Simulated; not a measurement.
The numbers below are computed, except where a source is named.
Mo IV, configuration [Kr] 4d3. Code: a radial shooting solver on a logarithmic mesh with Libxc functionals. Model: scalar-relativistic Kohn-Sham, Wu-Cohen GGA, spin-polarised, spherical densities, finite nucleus; open shells are filled with parallel spins first (spin-orbit coupling, left out, can overturn this in heavy ions); Fermi nuclear charge, rms radius 4.4091 fm.

Normalised radial functions P(r) = r R(r), r in bohr:

r	3d up
0.001198	0.0000
0.001373	0.0000
0.00156	0.0000
0.001787	0.0000
0.002048	0.0000
0.002346	0.0000
0.002666	0.0000
0.003055	0.0001
0.0035	0.0001
0.004009	0.0001
0.004557	0.0002
0.005221	0.0003
0.005981	0.0004
0.006798	0.0005
0.007788	0.0008
0.008923	0.0012
0.01022	0.0017
0.01162	0.0024
0.01331	0.0036
0.01525	0.0052
0.01747	0.0075
0.01986	0.0106
0.02275	0.0152
0.02607	0.0218
0.02986	0.0311
0.03394	0.0431
0.03889	0.0605
0.04455	0.0842
0.05063	0.1141
0.05801	0.1558
0.06646	0.2104
0.07614	0.2802
0.08654	0.3621
0.09915	0.4678
0.1136	0.5933
0.1301	0.7372
0.1479	0.8860
0.1695	1.0516
0.1942	1.2147
0.2207	1.3541
0.2528	1.4733
0.2896	1.5479
0.3318	1.5655
0.3771	1.5239
0.4321	1.4187
0.495	1.2592
0.5672	1.0611
0.6446	0.8576
0.7385	0.6440
0.8461	0.4520
0.9694	0.2942
1.102	0.1818
1.262	0.0994
1.446	0.0489
1.644	0.0225
1.883	0.0087
2.157	0.0029
2.472	0.0008
2.809	0.0002
3.218	0.0000
3.687	0.0000
4.224	0.0000
4.801	0.0000
5.501	0.0000

3d up: eigenvalue -253.88 eV, 0 radial nodes, <r> = 0.415 bohr, 90 % of the charge inside 0.664 bohr.

Timing: the run behind this took 0.17 s of wall time on one thread (processor not recorded).
